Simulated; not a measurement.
Harmonic frequencies (cm⁻¹) at PBE0-D4/def2-TZVP from the program: 103, 124, 145, 156, 170, 201, 358, 389, 533, 541, 583, 790, 854, 857, 880, 932, 936, 1275, 1447, 1458, 2207, 2220, 2243, 2712, 3059, 3154, 3169.

Each molecule was computed in one conformer, which needn't be the lowest.

Q: Which molecule is it?
A. `OCC[AsH2]`
B. `C=C(C)[AsH2]`
C. `C[As]([SiH3])S`
D. `NC([AsH2])C=O`

A: C.

Wall times of runs on species here: PBE0-D4/def2-TZVP vibrational analysis (4 runs), 2.9 to 5.3 min each. They ran on 4 threads of Intel Xeon Platinum 8259CL (where recorded). Some shared hosts; development build.
